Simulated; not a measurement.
Reactions of `C[O][Al]([SH])[Br]`.

Calculated with an electronic-structure code (gas phase, PBE0-D4/def2-TZVP geometries, no zero-point term in ΔE). CCSD(T)/CBS adds triple-zeta CCSD(T) − MP2 to the extrapolated MP2 energy (def2 sets, frozen cores). This one scheme is used for every species. Elements past krypton have def2 core potentials. For Br, In, Sn outer-core shells are correlated without core-valence functions, which leaves a few kJ/mol of doubt a bond. Scalar relativity is left out up to krypton. One conformer a species, not always the lowest.

Question: Order these by ΔE at CCSD(T)/CBS, lowest first. (Best estimate.)
A. `C[O][Al]([SH])[Br]` + `[F][In]([Cl])[Cl]` → `[SH][Al]([Cl])[Br]` + `C[O][In]([F])[Cl]`
B. `C[O][Al]([SH])[Br]` + HBr → `[SH][Al]([Br])[Br]` + CH₃OH
C. `C[O][Al]([SH])[Br]` + `O[CH2][SnH]([F])[Cl]` → `O[CH2][Al]([SH])[Br]` + `C[O][SnH]([F])[Cl]`
D. `C[O][Al]([SH])[Br]` + `C[S][Sn][OH]` → `C[O][Al]([OH])[Br]` + `C[S][Sn][SH]`

Answer: D (-15.1 kcal/mol), B (-6.3 kcal/mol), A (+14.5 kcal/mol), C (+25.0 kcal/mol).

Largest T1 diagnostic: 0.016, for `C[S][Sn][OH]`.

Wall times of runs on species here: PBE0-D4/def2-TZVP vibrational analysis (11 runs), 3.5 s to 3.2 min each. They ran on 2 to 4 threads of various AMD EPYC, Arm Neoverse and Intel Xeon processors (where recorded). Some shared hosts; development build.
